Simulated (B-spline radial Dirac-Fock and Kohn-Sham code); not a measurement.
**Kohn-Sham estimates against Dirac-Fock for the levels of Ac⁵³⁺**

System: Ac⁵³⁺ in the configuration [Ar] 3d10 4s2 4p6.

The density-functional columns are spherical, spin-unpolarised Dirac-Kohn-Sham results without Breit or QED terms: −ε is minus the orbital energy of the initial state and ΔSCF the difference of two total energies. The reference in the last column comes from Dirac-Fock energy differences between relaxed states, corrected for Breit and QED terms. All numbers are from a radial finite-basis atomic code, in eV; a selection of levels is shown. The Kohn-Sham columns are given as differences from the reference. For the 1s level of heavy atoms much of the gap between ΔSCF and the reference is the Breit and QED part, -658.6 eV here; for other levels the error of the functional can be larger.

| level | LDA −ε − DF | LDA ΔSCF − DF | Dirac-Fock |
| --- | --- | --- | --- |
| K (1s) | -116.4 | +651.5 | 109672.2 |
| L1 (2s) | -213.2 | -37.3 | 22759.2 |
| L2 (2p1/2) | -145.8 | +73.5 | 21995.4 |
| L3 (2p3/2) | -179.1 | +1.8 | 18777.4 |
| M1 (3s) | -132.7 | -60.0 | 7789.6 |
| M2 (3p1/2) | -108.2 | -31.0 | 7454.6 |
| M3 (3p3/2) | -106.6 | -36.9 | 6685.1 |
| M4 (3d3/2) | -75.8 | +4.5 | 6164.2 |
| M5 (3d5/2) | -78.6 | -0.8 | 6006.4 |
| N1 (4s) | -49.3 | -11.6 | 3678.2 |
| N2 (4p1/2) | -26.8 | +11.6 | 3518.1 |
| N3 (4p3/2) | -30.2 | +5.4 | 3264.4 |

For the outermost level NIST gives 3264 ± 5 eV (theoretical); the differences from it are LDA −ε -29.71, LDA ΔSCF +5.87, Dirac-Fock +0.45 eV.

Values without a named source are computed, but for edge energies of neutral atoms, which are taken from tables.
